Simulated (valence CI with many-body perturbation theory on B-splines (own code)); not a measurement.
Ts¹¹²⁺: electric-dipole lines

Computed by relativistic CI+MBPT: three valence electrons over a frozen Dirac-Fock core [He], a basis of 11 s, 11 p, 9 d, 7 f, 5 g, 2 h, 1 i functions for each j, with the one-electron correlation potential Σ1 (screened to all orders), the two-electron term Σ2, the three-electron term Σ3, Breit, model QED; selected single and double excitations, second order for the rest (own B-spline code, finite nucleus).

No measured spectrum was set against this ion. As an estimate, large intervals hold to a few tenths of a per cent, small ones and those within an open d or f shell to about a per cent. The start configuration was taken from a lighter ion of the sequence.

Lines 151 to 200 of 296 in falling wavelength, among levels below 3779.6 Ry, chosen from the strongest by gf and those to the six lowest levels. Wavelengths and rates use the calculated energies. Electric multipoles are in the length gauge, E1 and E2 with the static RPA response of the core. Weak lines are less certain than strong ones. Lines between different terms over intervals too small for the method are left out, as are lines whose strength nearly cancels. The highest levels of a list are the least certain.

Levels are named by their leading jj configuration (3d3/2^4 stands for four electrons in 3d with j = 3/2), which in mixed levels can hold well under half, so a name can repeat and another be missing. Letters in brackets count levels of one name in rising energy.

```tsv
λ vac (Å)	Upper	Lower	A (s⁻¹)	S (a.u.)
0.8129	(2s 2p3/2^2) J=1/2	(2s^2 2p3/2) J=3/2	1.68e+15	8.89e-04
0.8126	(2s 2p3/2^2) J=3/2	(2s^2 2p3/2) J=3/2	3.28e+15	3.48e-03
0.8124	(2s 2p3/2 3s) J=3/2 [b]	(2s^2 3s) J=1/2	2.01e+15	2.13e-03
0.8117	(2p1/2 2p3/2^2) J=3/2	(2s 2p1/2 2p3/2) J=3/2 [a]	1.61e+15	1.70e-03
0.8114	(2p1/2 2p3/2^2) J=5/2	(2s 2p1/2 2p3/2) J=3/2 [a]	5.25e+13	8.30e-05
0.8057	(2p3/2^3) J=3/2	(2s 2p3/2^2) J=5/2	8.69e+14	8.97e-04
0.8045	(2p1/2 2p3/2^2) J=1/2	(2s 2p1/2 2p3/2) J=3/2 [a]	1.44e+13	7.39e-06
0.6028	(2s^2 3p1/2) J=1/2	(2s 2p1/2 2p3/2) J=3/2 [b]	1.71e+14	3.70e-05
0.6005	(2s 2p1/2 3s) J=1/2 [a]	(2s 2p1/2 2p3/2) J=3/2 [b]	1.11e+14	2.37e-05
0.5998	(2s 2p1/2 3s) J=3/2	(2s 2p1/2 2p3/2) J=3/2 [b]	4.46e+14	1.90e-04
0.5992	(2p1/2 2p3/2 3s) J=3/2 [b]	(2p1/2 2p3/2^2) J=1/2	9.00e+14	3.82e-04
0.5988	(2s 2p3/2 3s) J=3/2 [a]	(2s 2p3/2^2) J=1/2	9.66e+14	4.09e-04
0.5979	(2p1/2^2 3s) J=1/2	(2p1/2^2 2p3/2) J=3/2	2.85e+15	6.00e-04
0.5971	(2s^2 3p1/2) J=1/2	(2s 2p1/2 2p3/2) J=3/2 [a]	8.89e+13	1.87e-05
0.5969	(2s 2p1/2 3s) J=1/2 [b]	(2s 2p1/2 2p3/2) J=3/2 [b]	1.66e+15	3.49e-04
0.5961	(2p1/2 2p3/2 3s) J=5/2	(2p1/2 2p3/2^2) J=5/2	1.34e+15	8.41e-04
0.5960	(2p1/2 2p3/2 3s) J=3/2 [a]	(2p1/2 2p3/2^2) J=3/2	1.38e+15	5.76e-04
0.5954	(2p1/2 2p3/2 3s) J=3/2 [b]	(2p1/2 2p3/2^2) J=5/2	2.06e+15	8.58e-04
0.5952	(2p1/2 2p3/2 3s) J=1/2	(2p1/2 2p3/2^2) J=3/2	2.14e+15	4.46e-04
0.5950	(2s 2p3/2 3s) J=1/2	(2s 2p3/2^2) J=3/2	2.43e+15	5.06e-04
0.5950	(2s 2p1/2 3s) J=3/2	(2s 2p1/2 2p3/2) J=5/2	2.20e+15	9.17e-04
0.5948	(2s 2p1/2 3s) J=1/2 [a]	(2s 2p1/2 2p3/2) J=3/2 [a]	2.46e+15	5.11e-04
0.5944	(2s^2 3s) J=1/2	(2s^2 2p3/2) J=3/2	2.87e+15	5.96e-04
0.5943	(2s 2p3/2 3s) J=5/2	(2s 2p3/2^2) J=5/2	1.38e+15	8.57e-04
0.5943	(2s 2p3/2 3s) J=3/2 [b]	(2s 2p3/2^2) J=3/2	1.28e+15	5.32e-04
0.5942	(2s 2p1/2 3s) J=3/2	(2s 2p1/2 2p3/2) J=3/2 [a]	1.97e+14	8.14e-05
0.5924	(2s 2p3/2 3s) J=3/2 [a]	(2s 2p3/2^2) J=5/2	2.21e+15	9.06e-04
0.5819	(2s 2p1/2 3p1/2) J=1/2 [b]	(2s^2 2p3/2) J=3/2	3.34e+13	6.50e-06
0.4919	(2s 2p1/2 3d3/2) J=3/2 [a]	(2s 2p1/2 2p3/2) J=3/2 [b]	7.73e+14	1.82e-04
0.4914	(2s 2p1/2 3d3/2) J=5/2	(2s 2p1/2 2p3/2) J=3/2 [b]	1.64e+14	5.77e-05
0.4910	(2s 2p1/2 3d3/2) J=3/2 [b]	(2s 2p1/2 2p3/2) J=3/2 [b]	3.64e+14	8.50e-05
0.4909	(2p1/2^2 3d3/2) J=3/2	(2p1/2^2 2p3/2) J=3/2	1.71e+15	3.99e-04
0.4908	(2s 2p1/2 3d3/2) J=1/2	(2s 2p1/2 2p3/2) J=3/2 [b]	5.16e+14	6.03e-05
0.4886	(2s 2p1/2 3d3/2) J=3/2 [a]	(2s 2p1/2 2p3/2) J=5/2	2.63e+13	6.07e-06
0.4881	(2s 2p1/2 3d3/2) J=5/2	(2s 2p1/2 2p3/2) J=5/2	1.51e+15	5.20e-04
0.4881	(2s 2p1/2 3d3/2) J=3/2 [a]	(2s 2p1/2 2p3/2) J=3/2 [a]	8.88e+14	2.04e-04
0.4877	(2s 2p1/2 3d3/2) J=3/2 [b]	(2s 2p1/2 2p3/2) J=5/2	3.92e+14	8.97e-05
0.4876	(2s 2p1/2 3d3/2) J=5/2	(2s 2p1/2 2p3/2) J=3/2 [a]	9.10e+13	3.13e-05
0.4875	(2s^2 3d3/2) J=3/2	(2s^2 2p3/2) J=3/2	1.72e+15	3.93e-04
0.4872	(2s 2p1/2 3d3/2) J=3/2 [b]	(2s 2p1/2 2p3/2) J=3/2 [a]	6.55e+14	1.49e-04
0.4870	(2s 2p1/2 3d3/2) J=1/2	(2s 2p1/2 2p3/2) J=3/2 [a]	2.37e+14	2.70e-05
0.4848	(2s 2p1/2 3p3/2) J=3/2 [b]	(2s^2 2p3/2) J=3/2	2.91e+13	6.54e-06
0.4760	(2s 2p1/2 3d5/2) J=5/2 [a]	(2s 2p1/2 2p3/2) J=3/2 [b]	9.67e+14	3.09e-04
0.4752	(2s 2p1/2 3d5/2) J=3/2	(2s 2p1/2 2p3/2) J=1/2	7.80e+15	1.65e-03
0.4752	(2s 2p1/2 3d5/2) J=5/2 [b]	(2s 2p1/2 2p3/2) J=3/2 [b]	8.23e+15	2.61e-03
0.4751	(2p1/2^2 3d5/2) J=5/2	(2p1/2^2 2p3/2) J=3/2	1.03e+16	3.26e-03
0.4750	(2s 2p1/2 3d5/2) J=3/2	(2s 2p1/2 2p3/2) J=3/2 [b]	1.75e+15	3.70e-04
0.4729	(2s 2p1/2 3d5/2) J=5/2 [a]	(2s 2p1/2 2p3/2) J=5/2	1.51e+14	4.74e-05
0.4724	(2s 2p1/2 3d5/2) J=7/2	(2s 2p1/2 2p3/2) J=5/2	1.04e+16	4.32e-03
0.4724	(2s 2p1/2 3d5/2) J=5/2 [a]	(2s 2p1/2 2p3/2) J=3/2 [a]	9.31e+15	2.91e-03
```

Run time: the calculation behind this took 2.1 min (wall time) on one thread of Arm Neoverse V1. The host was shared, so the time is rough.
